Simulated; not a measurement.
Values are calculated unless marked as measured or tabulated.
All-electron atom: Xe I in [Kr] 4d9 5s2 5p6 6s1 (not the ground configuration).

Level of theory: Dirac Kohn-Sham, PW91, spin-unpolarised, spherical densities, point nucleus; open shells fill j = l - 1/2 first (a radial shooting solver on a logarithmic mesh with Libxc functionals).

Energy parts (eV):
part                       energy
total                 -202696.852
kinetic                215367.058
electron-nucleus      -492225.190
Hartree                 79264.391
exchange-correlation    -5103.111

Orbitals (lengths in bohr, moments of r in powers of bohr; r(90%) holds 90 % of the orbital's charge):
| orbital | occ. | eigenvalue (eV) | <r> | <1/r> | r(90%) | small-component weight |
|---|---|---|---|---|---|---|
| 1s1/2 | 2 | -34366.02 | 0.02665 | 58.12 | 0.0480 | 3.96e-02 |
| 2s1/2 | 2 | -5359.788 | 0.1142 | 13.59 | 0.177 | 8.50e-03 |
| 2p1/2 | 2 | -5036.681 | 0.09620 | 13.57 | 0.158 | 8.53e-03 |
| 2p3/2 | 4 | -4711.937 | 0.1020 | 12.47 | 0.166 | 8.08e-03 |
| 3s1/2 | 2 | -1108.004 | 0.3060 | 4.860 | 0.450 | 2.54e-03 |
| 3p1/2 | 2 | -973.7453 | 0.2961 | 4.771 | 0.445 | 2.48e-03 |
| 3p3/2 | 4 | -912.0330 | 0.3078 | 4.500 | 0.462 | 2.36e-03 |
| 3d3/2 | 4 | -675.8209 | 0.2786 | 4.357 | 0.438 | 2.24e-03 |
| 3d5/2 | 6 | -662.7732 | 0.2823 | 4.287 | 0.443 | 2.20e-03 |
| 4s1/2 | 2 | -210.2506 | 0.7131 | 1.979 | 1.03 | 7.47e-04 |
| 4p1/2 | 2 | -162.4884 | 0.7407 | 1.873 | 1.08 | 6.86e-04 |
| 4p3/2 | 4 | -149.9667 | 0.7677 | 1.785 | 1.12 | 6.48e-04 |
| 4d3/2 | 4 | -72.4104 | 0.8550 | 1.553 | 1.29 | 5.11e-04 |
| 4d5/2 | 5 | -70.3454 | 0.8652 | 1.531 | 1.31 | 5.01e-04 |
| 5s1/2 | 2 | -26.1087 | 1.775 | 0.7429 | 2.57 | 1.48e-04 |
| 5p1/2 | 2 | -14.4386 | 2.057 | 0.6356 | 3.04 | 1.11e-04 |
| 5p3/2 | 4 | -12.9068 | 2.151 | 0.6044 | 3.18 | 1.01e-04 |
| 5d3/2 | 0 | -0.4940 | 5.892 | 0.2412 | 10.4 | 1.65e-05 |
| 5d5/2 | 0 | -0.4550 | 6.110 | 0.2320 | 10.7 | 1.52e-05 |
| 6s1/2 | 1 | -2.0736 | 5.763 | 0.2171 | 8.60 | 1.31e-05 |
| 6p1/2 | 0 | -0.8090 | 8.044 | 0.1528 | 12.1 | 5.99e-06 |
| 6p3/2 | 0 | -0.7458 | 8.342 | 0.1469 | 12.5 | 5.59e-06 |

The highest occupied level is 6s1/2 at -2.074 eV. Summed over all electrons, <r^2> = 90.60 bohr^2, which gives a Langevin (diamagnetic) susceptibility term of -71.8 x 10^-6 cm^3/mol. The density falls to 0.001 e/bohr^3 at r = 4.74 bohr.

The run behind this took 0.19 s on one thread (processor not recorded).
